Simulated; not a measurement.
Reactions of `[AlH2][NH][Si]1(Cl)CO1`.

Computed with an electronic-structure code on PBE0-D4/def2-TZVP structures; ΔE is electronic, products minus reactants. CCSD(T)/CBS is the MP2 limit (def2-TZVPP, def2-QZVPP) plus CCSD(T) − MP2 in def2-TZVPP, frozen cores. This one scheme is used for every species. Double bonds are as drawn, so ΔE can hold a change between cis and trans. Functionals use def2-TZVPP. For Ge outer-core shells are correlated without core-valence functions, which leaves a few kJ/mol of doubt a bond. Scalar relativity is left out up to krypton. Each species was taken in one conformer, which may not be the lowest.

```
                                                                                 reaction  ωB97M-V (kcal/mol)  r2SCAN-D4 (kcal/mol)
         `[AlH2][NH][Si]1(Cl)CO1` + `[CH3][AlH2]` → `[AlH2][CH2][AlH2]` + `N[Si]1(Cl)CO1`                19.3                  18.8
                       `[AlH2][NH][Si]1(Cl)CO1` + `BBO` → `BB[O][AlH2]` + `N[Si]1(Cl)CO1`                -7.5                  -8.1
`[AlH2][NH][Si]1(Cl)CO1` + `CO[SiH2][GeH3]` → `CO[Si]1(Cl)CO1` + `[AlH2][NH][SiH2][GeH3]`                 1.5                   1.2
  `[AlH2][NH][Si]1(Cl)CO1` + `[CH3][AlH][CH3]` → `C[Si]1(Cl)CO1` + `[CH3][AlH][NH][AlH2]`                -8.5                  -9.3
                          `[AlH2][NH][Si]1(Cl)CO1` + H₂S → `[AlH2][SH]` + `N[Si]1(Cl)CO1`                -3.4                  -4.4
               `[AlH2][NH][Si]1(Cl)CO1` + `C/C=C/S` → `C/C=C\[S][AlH2]` + `N[Si]1(Cl)CO1`                -2.9                  -3.8
                 `[AlH2][NH][Si]1(Cl)CO1` + `OB1CC1` → `[AlH2][O]B1CC1` + `N[Si]1(Cl)CO1`                -8.8                  -9.4
                      `[AlH2][NH][Si]1(Cl)CO1` + `NCS` → `N[Si]1(Cl)CO1` + `[AlH2][NH]CS`                -0.2                  -1.0
             `[AlH2][NH][Si]1(Cl)CO1` + `O[SiH2]O` → `O[SiH2][O][AlH2]` + `N[Si]1(Cl)CO1`               -13.2                 -13.4
```

(1) Give the CCSD(T)/CBS values in the same order. (An estimate is asked.)

Largest T1 diagnostic: 0.014, for `BB[O][AlH2]`.

Answers

(1) The program gave: 19.3, -7.4, 1.4, -8.6, -3.3, -2.3, -9.1, 0.1, -13.2 kcal/mol.

Wall times of runs on species here (3 to 12 atoms): PBE0-D4/def2-TZVPP single point (22 runs), 0.25 to 4.8 s each on 2 to 4 threads; B97M-V/def2-TZVPP single point (16 runs), 0.55 to 16 s each on 2 to 4 threads; wB97M-V/def2-TZVPP single point (22 runs), 0.7 to 19 s each on 2 to 4 threads; PBE0-D4/def2-TZVP relaxation (22 runs), 0.6 to 75 s each on 2 to 4 threads; CCSD(T)/def2-QZVPP single point (3 runs), 8 s to 6.2 min each on 2 threads; PBE0-D4/def2-TZVP vibrational analysis (16 runs), 2.9 s to 3.6 min each on 2 to 4 threads. They ran on various AMD EPYC, Arm Neoverse and Intel Xeon processors (where recorded). Some hosts were shared with other jobs. The program was a development build.
